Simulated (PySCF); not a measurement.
Isomers of C3H6BNO2, mass 99.049 u with the commonest isotopes. Theory: PySCF 2.14.0, PBE0-D3(BJ)/def2-SVP geometry optimisation, gas phase. One conformer each, none proved a minimum here; rigid rotors.

Problem. Order these by rotational constant C, largest first.
A. `[NH3+:1][BH2-:2][C:3]#[C:4][C:5](=[O:6])[OH:7]` with C4–C5–O7–H 180°
B. `[CH3:1][O:2][B:3]([C:4]#[N:5])[O:6][CH3:7]` with C1–O2–B3–C4 2°, O2–B3–O6–C7 180°
C. `[N:1]#[C:2][CH2:3][CH2:4][B:5]([OH:6])[OH:7]` with C2–C3–C4–B5 179°, C3–C4–B5–O6 0°, C4–B5–O6–H 180°, C4–B5–O7–H 0°
D. `[BH3-:1][N+:2]#[C:3][CH2:4][O:5][CH:6]=[O:7]` with C3–C4–O5–C6 91°, C4–O5–C6–O7 0°

Solution. B (1350 MHz), D (1164 MHz), C (999.1 MHz), A (927.1 MHz).

Problem. Order these by radius of gyration √(Σ m r²/M), largest first.
A. `[CH3:1][O:2][B:3]([C:4]#[N:5])[O:6][CH3:7]` with C1–O2–B3–C4 2°, O2–B3–O6–C7 180°
B. `[NH3+:1][BH2-:2][C:3]#[C:4][C:5](=[O:6])[OH:7]` with C4–C5–O7–H 180°
C. `[BH3-:1][N+:2]#[C:3][CH2:4][O:5][CH:6]=[O:7]` with C3–C4–O5–C6 91°, C4–O5–C6–O7 0°
D. `[N:1]#[C:2][CH2:3][CH2:4][B:5]([OH:6])[OH:7]` with C2–C3–C4–B5 179°, C3–C4–B5–O6 0°, C4–B5–O6–H 180°, C4–B5–O7–H 0°

Solution. B (2.353 Å), D (2.267 Å), C (2.146 Å), A (1.953 Å).

Problem. Order these by rotational constant A, smallest first.
A. `[N:1]#[C:2][CH2:3][CH2:4][B:5]([OH:6])[OH:7]` with C2–C3–C4–B5 179°, C3–C4–B5–O6 0°, C4–B5–O6–H 180°, C4–B5–O7–H 0°
B. `[BH3-:1][N+:2]#[C:3][CH2:4][O:5][CH:6]=[O:7]` with C3–C4–O5–C6 91°, C4–O5–C6–O7 0°
C. `[CH3:1][O:2][B:3]([C:4]#[N:5])[O:6][CH3:7]` with C1–O2–B3–C4 2°, O2–B3–O6–C7 180°
D. `[NH3+:1][BH2-:2][C:3]#[C:4][C:5](=[O:6])[OH:7]` with C4–C5–O7–H 180°

Solution. C (3501 MHz), B (6332 MHz), D (7466 MHz), A (8023 MHz).

```tsv
SMILES	point group	Ia (u·Å²)	Ib (u·Å²)	Ic (u·Å²)	κ	μa (D)	μb (D)	μc (D)
COB(C#N)OC	–	144.35	236.49	374.39	-0.27	0.00	1.35	0.06
N#CCCB(O)O	–	62.99	449.07	505.84	-0.96	4.58	0.34	0.04
[NH3+][BH2-]C#CC(=O)O	–	67.69	484.36	545.14	-0.96	4.43	3.14	0.08
[BH3-][N+]#CCOC=O	C1	79.81	398.04	434.15	-0.96	5.63	3.51	0.62
```

Cost: 4 timed runs behind this (PBE0-D3(BJ)/def2-SVP geometry optimisation; inputs of 13 atoms) took 35 to 89 s of wall time each, on one thread of Arm Neoverse V1 or Arm Neoverse V2. The hosts were shared with other jobs.
